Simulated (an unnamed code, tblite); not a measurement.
Removing and adding an electron: Pt(dmpm)(CO)2 (C₇H₁₄O₂P₂Pt). Total charge 0; singlet. Geometry: PBE-D4/def2-SVP. The unnamed code, gas phase; energy differences of separate SCF runs; the oxidised species was run as a doublet alone; the reduced species was run as a doublet alone.

```xyz
26

Pt    0.439    1.902   -0.492
P    -0.380   -0.260   -1.345
C     0.820   -1.502   -2.006
C    -1.885   -0.620   -2.359
C    -0.787   -0.911    0.364
P     0.224    0.302    1.371
C     1.689   -0.693    1.903
C    -0.702    0.483    2.962
H     1.114   -1.202   -3.031
H     1.733   -1.490   -1.380
H     0.397   -2.528   -2.031
H    -2.725   -0.005   -1.983
H    -1.686   -0.320   -3.407
H    -2.163   -1.693   -2.333
H    -0.604   -1.993    0.547
H    -1.859   -0.695    0.557
H     2.263   -0.996    1.007
H     1.401   -1.592    2.486
H     2.348   -0.052    2.522
H    -0.119    1.140    3.639
H    -0.875   -0.492    3.461
H    -1.671    0.978    2.758
C    -0.894    3.285   -0.482
O    -1.692    4.135   -0.480
C     2.259    2.280   -0.975
O     3.357    2.540   -1.272
```

In the def2 sets Pt takes a core potential; there is no spin–orbit coupling. The xTB rows come from tblite. B3LYP takes the VWN-RPA correlation. HOMO above LUMO, or a gap near zero within one spin, warns that the state may not be the lowest or that an electron is smeared out.

(1) Estimate orbital energies and vertical ionisation energies and electron affinities at: GFN1-xTB; GFN2-xTB; PBE-D4/def2-SVP; PBE-D4/def2-TZVP; B3LYP-D4/def2-TZVP; PBE0-D4/def2-SVP; PBE0-D4/def2-TZVP.

Results:

(1) 
```csv
level,−HOMO (eV),vertical IE (eV),−LUMO (eV),vertical EA (eV),HOMO–LUMO gap (eV),IE − EA (eV),remarks
GFN1-xTB,10.64,13.06,7.49,4.93,3.15,8.13,–
GFN2-xTB,9.38,11.89,6.72,4.16,2.66,7.73,–
PBE-D4/def2-SVP,4.45,–,1.03,-1.13,3.43,–,"HOMO above zero (-1 doublet), gap within one spin near zero (-1 doublet)"
PBE-D4/def2-TZVP,4.56,6.83,1.18,–,3.38,–,–
B3LYP-D4/def2-TZVP,5.30,6.95,0.51,–,4.79,–,–
PBE0-D4/def2-SVP,5.40,–,0.17,-1.26,5.23,–,HOMO above zero (-1 doublet)
PBE0-D4/def2-TZVP,5.45,6.89,0.27,–,5.18,–,–
```

   A HOMO above zero means that the electron is unbound at that level or that self-interaction error raises the level; the energy of removing that electron tells which. Raw xTB energy differences between charge states are shifted by several eV; the methods need an empirical correction for them. Sets without diffuse functions give affinities that are too small. A negative affinity means that the extra electron isn't bound; its size then hangs on the basis.

Wall time of the runs with 26 atoms in the input: PBE-D4/def2-SVP single point in the unnamed code (2 runs), 7.5 to 35 s each on 6 threads; PBE-D4/def2-TZVP single point in the unnamed code (2 runs), 23 to 32 s each on 6 threads; PBE0-D4/def2-SVP single point in the unnamed code (2 runs), 15 to 44 s each on 6 threads; B3LYP-D4/def2-TZVP single point in the unnamed code (2 runs), 35 to 56 s each on 6 threads; PBE0-D4/def2-TZVP single point in the unnamed code (2 runs), 40 to 82 s each on 6 threads. They ran on Intel Xeon at 2.5 GHz. Each time covers all that its run computed. The hosts were shared, so the times are rough. The unnamed code was a development build.
